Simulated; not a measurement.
B2F3, charge +1, singlet, at a GFN2-xTB geometry (a state made from the parent by changing its charge); CCSD(T)/STO-3G run with an electronic-structure code.

The program was given this input:
Input:
```yaml
crystal:
  periodic: [false, false, false]
  atoms:
    - {symbol: F, position_ang: [2.31494773, -0.25956150, 0.00875052]}
    - {symbol: B, position_ang: [1.11718203, -0.12526306, 0.00422296]}
    - {symbol: B, position_ang: [-0.65556670, 0.07350485, -0.00247805]}
    - {symbol: F, position_ang: [-1.16256958, 1.24631215, 0.11347385]}
    - {symbol: F, position_ang: [-1.40883111, -0.95799609, -0.12319377]}
basis:
  gaussian:
    orbitals: STO-3G
total_charge: 1
magnetization: {spin_polarized: false}
correlation: {method: ccsd_t}
```

Problem. Predict the main parts of the log of this run.

Solution. 
```
Functional definition: HF
348 factors; integrals over basis functions are off by at most 2.4e-4 eV
mean field evaluation 1: about -9321.4430 eV, gradient 4.1e1 eV
mean field evaluation 2: about -9321.5103 eV, gradient 4.1e1 eV
mean field evaluation 4: about -9327.4545 eV, gradient 2.2e0 eV
mean field evaluation 8: about -9327.4707 eV, gradient 5.2e-2 eV
mean field evaluation 16: about -9327.3780 eV, gradient 5.8e-1 eV
mean field -9327.47074518 eV, -342.7782274984 hartree, gradient 2.6e-6 eV, S^2 0.000000; 0 other end points of the search recorded, 0 dependent functions left out
5 core orbitals not correlated
reference -9327.47074518 eV, -342.7782274984 hartree; 13, 13 occupied and 7, 7 virtual orbitals, 348 factors
second order -4.35585495 eV of doubles, -0.00000000 eV of singles
cycle   1  -4.31080559 eV  change    4.5e-2 eV  update   1.4e-1
cycle   2  -4.74297800 eV  change   -4.3e-1 eV  update   3.8e-2
cycle   3  -4.80597452 eV  change   -6.3e-2 eV  update   2.2e-2
cycle   4  -4.80981774 eV  change   -3.8e-3 eV  update   4.1e-3
cycle   5  -4.81042427 eV  change   -6.1e-4 eV  update   1.8e-3
cycle   6  -4.81048421 eV  change   -6.0e-5 eV  update   5.0e-4
cycle   7  -4.81035434 eV  change    1.3e-4 eV  update   2.1e-4
cycle   8  -4.81030065 eV  change    5.4e-5 eV  update   6.5e-5
cycle   9  -4.81030424 eV  change   -3.6e-6 eV  update   2.2e-5
perturbative correction -0.47734133 eV, -0.0175419703 hartree
Total energy: -9332.75839074 eV, -342.9725448888 hartree
```
